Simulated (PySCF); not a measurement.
**Electron correlation in At³⁺ (astatine, charge +3)**

[Xe] 4f14 5d10 6s2 6p2, high-spin 3P determinant. All numbers are calculated (PySCF 2.14, a scalar-relativistic core potential, in aug-cc-pVDZ-PP with ECP60MDF). Frozen: 5s2 5p6 5d10; 4 electrons correlated.

| level | correlation energy (mhartree) |
| --- | --- |
| CCSD | -37.97 |
| (T) | -0.23 |
| CCSD(T) | -38.20 |
| CCSDT | -38.27 |
| FCI | -38.28 |

Diagnostics: T1 = 0.0042, D1 = 0.0101, largest double amplitude 0.071, weight of the Hartree-Fock determinant in FCI 0.9750 (40733 determinants).

Q: Is a single reference adequate?

A: Mostly. T1 lies below 0.03, but a double amplitude of this size points to a near-degeneracy that CCSD handles and MP2 describes poorly.

Spin-orbit coupling is strong in this species, so the high-spin LS determinant is a model state.
